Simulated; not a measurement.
Program: an electronic-structure code.

Input:

```yaml
crystal:
  periodic: [false, false, false]
  atoms:
    - { symbol: "N", position_ang: [0.231969, -1.769534, 0.138903] }
    - { symbol: Si, position_ang: [0.259344, -0.080642, -0.158697] }
    - { symbol: "N", position_ang: [0.815514, 0.678484, 1.268543] }
    - { symbol: Cl, position_ang: [1.488837, 0.081582, -1.871818] }
    - { symbol: B, position_ang: [-1.362463, 0.925029, -0.825792] }
    - { symbol: F, position_ang: [-1.62364, 2.132613, -0.334509] }
    - { symbol: H, position_ang: [0.268584, -2.43801, -0.619388] }
    - { symbol: H, position_ang: [-0.212968, -2.145882, 0.96659] }
    - { symbol: H, position_ang: [0.659634, 1.670315, 1.405161] }
    - { symbol: H, position_ang: [1.649844, 0.359168, 1.747803] }
    - { symbol: H, position_ang: [-2.109355, 0.529978, -1.696198] }
basis:
  gaussian: { orbitals: def2-SVP }
hamiltonian:
  xc: r2scanh
neb:
  order_check: false
  images: 5
  f_tol: 0.03
  max_iterations: 8
  initial_path: idpp
  final_atoms:
    - { symbol: "N", position_ang: [-0.13510082, -1.65932208, 0.24809579] }
    - { symbol: Si, position_ang: [0.28060201, -0.03738039, -0.10874673] }
    - { symbol: "N", position_ang: [1.07580497, 0.58581867, 1.27959904] }
    - { symbol: Cl, position_ang: [1.69601433, 0.25541202, -1.65353072] }
    - { symbol: B, position_ang: [-1.31485663, 0.862276, -0.96490301] }
    - { symbol: F, position_ang: [-1.59644338, 2.13242747, -0.70822482] }
    - { symbol: H, position_ang: [-0.76128044, -2.17409126, -0.35965655] }
    - { symbol: H, position_ang: [0.54263972, -2.27320485, 0.68738003] }
    - { symbol: H, position_ang: [0.62329448, 0.54879889, 2.18535048] }
    - { symbol: H, position_ang: [1.68361565, 1.39079983, 1.1957483] }
    - { symbol: H, position_ang: [-2.02898989, 0.3115667, -1.78051381] }
  relax_end_points: true
```

Command:

```bash
$ dft run input.yaml --threads 2 --pin off --max-ram 3072MiB --backend cpu --events-out ev --progress --plain --runs-dir out
```

Task: What happens when this is run?

Result: The input was rejected before any iteration.

```
Error: invalid value for `basis.gaussian`: such a run doesn't read neb.relax_end_points; remove what it names
```

Time and hardware: the r2SCANh/def2-SVP path search behind this (11 atoms in its input) lasted 0.03 s of wall time on 2 threads of Intel Xeon 6975P-C (Granite Rapids). The host was shared, so the time is rough. The program was a development build.
